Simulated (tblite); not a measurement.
Species: C₆H₆ClO (doublet state).
Structure used (GFN2-xTB), in Å, numbered top down from 1:
```xyz
14
C6H6ClO angstrom
C     -2.365   -0.238   -0.409
O     -1.225   -1.048   -0.230
C     -0.057   -0.439   -0.020
C      0.244    0.929    0.052
C      1.605    1.013    0.287
Cl     2.502    2.442    0.460
C      2.170   -0.307    0.365
C      1.154   -1.194    0.177
H     -3.201   -0.918   -0.561
H     -2.550    0.382    0.473
H     -2.254    0.410   -1.284
H     -0.432    1.754   -0.052
H      3.205   -0.522    0.541
H      1.203   -2.264    0.169
```

Computed geometry: GFN2-xTB, gas phase. This method treats the open shell by occupation alone, without spin polarisation.

Take the most abundant isotopes and a rigid rotor. The values belong to one conformer with, in the numbering `[CH3:1][O:2][C:3]1=[CH:4][C:5]([Cl:6])=[CH:7][CH:8]1`, C1–O2–C3–C4 0°.

Task: What are A, B and C (MHz)?

Result: Ia = 116.86, Ib = 521.14, Ic = 634.80 u·Å²; 505379 MHz·u·Å²/I gives A = 4325, B = 969.8, C = 796.1 MHz.

Task: What kind of rotor is it?

Result: A near-prolate asymmetric top: κ = (2 × 969.8 − 4325 − 796.1)/(4325 − 796.1) = -0.90.

Task: What does the inertial defect say?

Result: Not planar: Δ = Ic − Ia − Ib = -3.20 u·Å². For a rigid frame Δ = −2 Σ m c², so Σ m c² = 1.60 u·Å² lies off the ab plane, practically all of it from hydrogen. The atom farthest from that plane is 0.89 Å away.

Task: Give the other two planar moments, Paa and Pbb, and the rms extents of the mass along the axes.

Result: Paa = Σ m a² = (Ib + Ic − Ia)/2 = 519.54 and Pbb = Σ m b² = (Ia + Ic − Ib)/2 = 115.25 u·Å². With the mass M = 129.01 u, the rms extents √(P/M) along a, b and c are 2.01, 0.95, 0.11 Å.

For this open shell read J as N, the rotation without spin; fine and hyperfine splittings come on top. Its GFN2-xTB frequencies are all real (lowest 118 cm⁻¹). No vibrational averaging or centrifugal distortion is included, and the geometry carries the error of its method.

Wall times with 14 atoms in the input: GFN2-xTB geometry optimisation, 0.39 s; GFN2-xTB harmonic vibrations run, 1.4 s. They ran on one thread of Intel Xeon at 2.5 GHz. This isn't a like-for-like benchmark. The hosts were shared with other jobs, which can slow a run.
